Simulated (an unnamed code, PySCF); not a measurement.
This unnamed-code input computes a SVWN5/def2-TZVPD energy:

Unnamed-code input:
```yaml
crystal:
  periodic: [false, false, false]
  atoms:
    - {symbol: C, position_ang: [-1.57134258, -0.10320247, 0.09732003]}
    - {symbol: C, position_ang: [-0.29556389, -0.64765176, -0.47487173]}
    - {symbol: C, position_ang: [0.93663436, -0.10155905, -0.18602622]}
    - {symbol: O, position_ang: [1.23429987, 0.88461565, 0.55435240]}
    - {symbol: H, position_ang: [-2.12889433, -0.82710984, 0.71594699]}
    - {symbol: H, position_ang: [-1.32489634, 0.74824106, 0.73774572]}
    - {symbol: H, position_ang: [-2.28544814, 0.25575555, -0.66347399]}
    - {symbol: H, position_ang: [-0.33558096, -1.50429711, -1.14280908]}
    - {symbol: H, position_ang: [1.78205344, -0.63503520, -0.70076135]}
basis:
  gaussian:
    orbitals: def2-TZVPD
hamiltonian:
  xc: {name: SVWN5}
total_charge: -1
output: {forces: true}
```

**Question.** Write an input for the same energy in PySCF and say what it gives.

**Answer.** 
```python
from pyscf import gto, scf, dft

mol = gto.M(
    atom='''
    C    -1.57134258   -0.10320247    0.09732003
    C    -0.29556389   -0.64765176   -0.47487173
    C     0.93663436   -0.10155905   -0.18602622
    O     1.23429987    0.88461565    0.55435240
    H    -2.12889433   -0.82710984    0.71594699
    H    -1.32489634    0.74824106    0.73774572
    H    -2.28544814    0.25575555   -0.66347399
    H    -0.33558096   -1.50429711   -1.14280908
    H     1.78205344   -0.63503520   -0.70076135
    ''',
    basis='def2-tzvpd',
    charge=-1,
    spin=0,
    verbose=4,
)

mf = dft.RKS(mol, xc='svwn').density_fit(auxbasis='def2-universal-jkfit')
mf.grids.level = 3
mf.conv_tol = 1e-9
mf.max_cycle = 100
mf.max_memory = 1500
mf.kernel()
if not mf.converged:
    mf = mf.newton()
    mf.kernel(mf.make_rdm1())
mf.analyze()
```
It gives -190.99882 Eh, and the unnamed code -190.99875 Eh, a difference of 0.07 mEh, from the treatment of integrals and grids.

It need not be the lowest isomer of its formula. Whether it binds its extra electron was not tested at this geometry.
